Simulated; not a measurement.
The numbers below are computed, except where a source is named.
At3+, 82 electrons, occupied as [Xe] 4f14 5d10 6p2 5f2 (not the ground configuration). Level of theory: scalar-relativistic Kohn-Sham, LDA (Slater exchange, VWN5 correlation), spin-polarised, spherical densities, finite nucleus; open shells are filled with parallel spins first (spin-orbit coupling, left out, can overturn this in heavy ions); Fermi nuclear charge, rms radius 5.5391 fm (a radial shooting solver on a logarithmic mesh with Libxc functionals).

Unscreened Slater integrals over Kohn-Sham orbitals (hartree). They are taken over the spin-up orbitals. Empty in this configuration: 6s.

\begin{tabular}{lr}
integral & value \\ \hline
F0(5f,5f) & 0.36911 \\
F2(5f,5f) & 0.18089 \\
F4(5f,5f) & 0.11528 \\
F6(5f,5f) & 0.083480 \\
F0(5f,6p) & 0.38697 \\
F2(5f,6p) & 0.19725 \\
G2(5f,6p) & 0.17365 \\
G4(5f,6p) & 0.12037 \\
F0(5f,5d) & 0.47387 \\
F2(5f,5d) & 0.17072 \\
F4(5f,5d) & 0.096634 \\
G1(5f,5d) & 0.16601 \\
G3(5f,5d) & 0.099645 \\
G5(5f,5d) & 0.069898 \\
F0(5f,5p) & 0.48672 \\
F2(5f,5p) & 0.14047 \\
G2(5f,5p) & 0.078235 \\
G4(5f,5p) & 0.052512 \\
F0(5f,6s) & 0.41920 \\
G3(5f,6s) & 0.14813 \\
F0(6p,6p) & 0.40898 \\
F2(6p,6p) & 0.22581 \\
F0(6p,5d) & 0.49519 \\
F2(6p,5d) & 0.16892 \\
G1(6p,5d) & 0.060166 \\
G3(6p,5d) & 0.054280 \\
F0(6p,5p) & 0.50930 \\
F2(6p,5p) & 0.13713 \\
G0(6p,5p) & 0.024435 \\
G2(6p,5p) & 0.033462 \\
F0(6p,6s) & 0.44310 \\
G1(6p,6s) & 0.28109 \\
F0(5d,5d) & 0.80978 \\
F2(5d,5d) & 0.42722 \\
F4(5d,5d) & 0.28781 \\
F0(5d,5p) & 0.88985 \\
F2(5d,5p) & 0.45707 \\
G1(5d,5p) & 0.56290 \\
G3(5d,5p) & 0.35227 \\
F0(5d,6s) & 0.57767 \\
G2(5d,6s) & 0.11545 \\
F0(5p,5p) & 1.0054 \\
F2(5p,5p) & 0.54241 \\
F0(5p,6s) & 0.59951 \\
G1(5p,6s) & 0.050894 \\
F0(6s,6s) & 0.49286 \\
\end{tabular}

Derived for the open shells (J is the average intra-shell exchange parameter used in DFT+U). 6p: J = F2/5 = 0.04516 hartree. 5f: F4/F2 = 0.637, F6/F2 = 0.462, J = (286 F2 + 195 F4 + 250 F6)/6435 = 0.01478 hartree.

Timing: the calculation behind this took 0.32 s of wall time on one thread (processor not recorded).
